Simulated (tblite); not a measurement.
**Question.** What does the GFN2-xTB structure of InChI=1S/C4H5N2O2S/c1-8-4-5-3(2-7)6-9-4/h2,7H,1H3 look like in three dimensions? (Doublet state.)

**Answer.** 
Z-matrix in Å and degrees, rows numbered from 1:
```
C 
O   1  1.4207
C   2  1.3167  1  115.49
N   3  1.2791  2  128.06  1     0.06
C   4  1.3885  3  109.58  2  -180.00
C   5  1.3781  4  119.34  3  -179.96
O   6  1.3409  5  122.10  4     0.00
N   5  1.3400  4  116.92  3    -0.01
S   8  1.6253  5  110.45  4     0.01
H   1  1.0920  2  110.38  3    60.34
H   1  1.0870  2  105.94  3  -179.99
H   1  1.0919  2  110.38  3   -60.33
H   6  1.0751  5  122.24  4  -179.99
H   7  0.9710  6  107.84  5     0.04
```

C3 (carbon bonded to N, O and S) is planar (angles 128.1°, 119.7° and 112.3°, sum 360.0°, 0.00 Å off the plane of its three neighbours). H14 on O7 lies 2.25 Å from N4, 4 bonds away (angle at H 113°; Bondi radii sum to 2.75 Å). The 5-membered ring C3–N4–C5–N8–S9 has internal angles of 90.8° to 116.9°; it is planar, 0.00 Å rms from its mean plane, widest ring torsion 0°. The 3 C–N bonds span 1.279 Å (C3–N4, aromatic) to 1.389 Å (N4–C5, aromatic), a spread of 0.110 Å.

Structure optimised with GFN2-xTB, isolated species. This method treats the open shell by occupation alone, without spin polarisation.

Point group: Cs (every atom within 0.08 Å of its image). Its GFN2-xTB frequencies are all real (lowest 109 cm⁻¹). Torsions: C1–O2–C3–N4 0°, N4–C5–C6–O7 0°, C5–C6–O7–H 0°. 3 starts were optimised and ended at 0.00, 6.40 and 8.26 kcal/mol (GFN2-xTB); the lowest of these is shown.

One conformer stands for the species.

The numbers are calculated, not measured.

Wall times with 14 atoms in the input: GFN2-xTB geometry optimisation, 0.16 s; GFN2-xTB harmonic vibrations run, 0.38 s. They ran on one thread of Arm Neoverse V2. This isn't a like-for-like benchmark. The hosts were shared, so the times are rough.
